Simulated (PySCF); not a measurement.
Input for PySCF:
```python
from pyscf import gto, scf, dft

mol = gto.M(
    atom='''
Cl    1.85834472   -0.43964347   -0.16627542
Si    0.00366610   -0.01083797    0.52515717
Cl   -1.31430510   -1.38571251   -0.16365187
Cl   -0.54705876    1.83428137   -0.10255510
''',
    basis='sto-3g',
    charge=2,
    spin=1,
    verbose=5,
)

mf = dft.UKS(mol)
mf.xc = 'lda,vwn'
mf.kernel()
mf.analyze()
```

Q: What is the computed total energy (PySCF with SVWN5/STO-3G)?

A: -1645.1474 Eh

Q: Estimate the nuclear repulsion energy for this input.

A: 325.1373 Eh

The total energy belongs to the state on which the SCF converged, which isn't shown to be the lowest. The nuclear repulsion depends only on the nuclear charges and positions.
